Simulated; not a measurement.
# One elementary step

Start structure (TiSi2NH8Cl3O, closed shell), relaxed at PBE0-D4/def2-TZVP:

```
atom    x (Å)    y (Å)    z (Å)
 Ti1  -0.3742  -0.8369  -1.1931
 Cl2   1.0748  -2.5039  -1.5500
 Cl3  -0.1726   0.1998  -3.1282
 Cl4  -2.6081  -1.0501  -1.1826
  N5   0.2020   0.5020  -0.0618
 Si6   1.1833   0.2396   1.3707
 Si7  -0.2210   2.1773  -0.4074
  H8  -0.2390  -2.9406   0.6399
  O9  -0.6511  -2.0754   0.7457
 H10   0.3331   0.2193   2.5872
 H11   1.9393  -1.0279   1.2516
 H12   2.1393   1.3743   1.4712
 H13  -0.2299   2.8930   0.8983
 H14   0.7915   2.7895  -1.3008
 H15  -1.5689   2.2473  -1.0144
 H16  -1.5981  -2.2075   0.8739
```

The step: TiSi₂NH₆Cl₃ ([SiH3][N]([SiH3])[Ti]([Cl])([Cl])[Cl]) + H₂O → TiSi₂NH₇Cl₂O ([OH][Ti]([Cl])([Cl])[N]([SiH3])[SiH3]) + HCl; bonds formed: Cl2–H8; dative contacts that become bonds: Ti1–O9; bonds broken: Ti1–Cl2, H8–O9. Basis: def2-TZVPP and def2-QZVPP; cores frozen in the correlated methods. Extrapolation: Hartree–Fock as exp(−7.88 √X), correlation as X^−2.97. Energies below are by CCSD(T) at an estimated basis limit (MP2 extrapolated from triple and quadruple zeta, plus CCSD(T) − MP2 in triple zeta).

Problem. What are the electronic barrier and the energy of the step, from the start structure to the end structure? (To be estimated.)

Solution. By the calculation: Barrier 22.37 kcal/mol; step energy 12.74 kcal/mol (uphill); reverse barrier, their difference, 9.63 kcal/mol. Barrier and step energy count from the start structure, the reverse barrier from the end structure.

The saddle point: One imaginary mode of 665i cm⁻¹.
```csv
pair,start (Å),saddle (Å),end (Å)
Ti1–O9,2.32,1.91,1.79
Cl2–H8,2.59,1.47,1.29
Ti1–Cl2,2.24,2.83,4.06
H8–O9,0.96,1.29,1.93
```

Zero-point energy (harmonic, PBE0-D4): ZPE is 54.39 kcal/mol at the start and 50.20 kcal/mol at the saddle, so the barrier goes from 22.37 to 18.17 kcal/mol.

No T1 diagnostic of these runs exceeds 0.023.

The step is the kind of ligand exchange by which a precursor binds to a hydroxyl group, or is hydrolysed, in atomic layer deposition of oxides. Here a small cluster stands in for the surface site.

Labels in which every atom is bracketed show which atoms are joined, not bond orders.

For scale, one of the runs: CCSD(T)/def2-TZVPP, 448 basis functions, launched by `dft run in.yaml --threads 4 --pin off --events-out ev --progress --plain --max-ram 46080MiB --backend cuda --devices 0, --max-vram 37GiB`. Hardware: 4 CPU threads of an AMD EPYC 7R13 and a share of one NVIDIA H100, shared host. Wall time 66 s; peak host memory 1.1 GiB.
